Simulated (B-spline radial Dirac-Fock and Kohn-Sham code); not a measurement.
**Scattering functions of Np**

System: neutral neptunium in the configuration [Rn] 5f6 6d1 (an excited configuration).

Calculated with a radial atomic solver, using configuration-average Dirac-Fock orbitals. f₀ is the Fourier transform of the spherical electron density, S the Waller-Hartree incoherent function, and s = sin θ/λ. The electron scattering factor follows from the Mott-Bethe formula f_e = 0.023934 Å⁻¹·(Z − f₀)/s².

| s (Å⁻¹) | f₀ | S | f_e (Å) |
| --- | --- | --- | --- |
| 0 | 93.000 | 0.000 | – |
| 0.05 | 91.230 | 2.244 | 16.947 |
| 0.1 | 87.622 | 5.737 | 12.872 |
| 0.15 | 83.184 | 9.214 | 10.442 |
| 0.2 | 78.418 | 12.320 | 8.725 |
| 0.25 | 73.760 | 15.174 | 7.368 |
| 0.3 | 69.446 | 17.905 | 6.264 |
| 0.35 | 65.545 | 20.499 | 5.364 |
| 0.4 | 62.035 | 22.908 | 4.632 |
| 0.45 | 58.857 | 25.134 | 4.035 |
| 0.5 | 55.949 | 27.217 | 3.547 |
| 0.6 | 50.770 | 31.105 | 2.808 |
| 0.7 | 46.278 | 34.718 | 2.282 |
| 0.8 | 42.368 | 38.074 | 1.893 |
| 0.9 | 38.961 | 41.178 | 1.597 |
| 1 | 35.969 | 44.019 | 1.365 |
| 1.1 | 33.305 | 46.576 | 1.181 |
| 1.2 | 30.897 | 48.850 | 1.032 |
| 1.4 | 26.673 | 52.696 | 0.810 |
| 1.6 | 23.128 | 55.936 | 0.653 |
| 1.8 | 20.247 | 58.838 | 0.537 |
| 2 | 18.003 | 61.512 | 0.449 |
| 2.5 | 14.505 | 67.383 | 0.301 |
| 3 | 12.441 | 72.042 | 0.214 |
| 3.5 | 10.667 | 75.512 | 0.161 |
| 4 | 9.003 | 78.102 | 0.126 |
| 5 | 6.510 | 81.781 | 0.083 |
| 6 | 5.215 | 84.335 | 0.058 |

f₀ starts at the number of electrons, 93, and has fallen to half at s ≈ 0.70 Å⁻¹. The sum of ⟨r²⟩ over the electrons is 116.1 bohr². It fixes the forward electron scattering factor, f_e(0) = (a₀/3)Σ⟨r²⟩ = 20.473 Å.
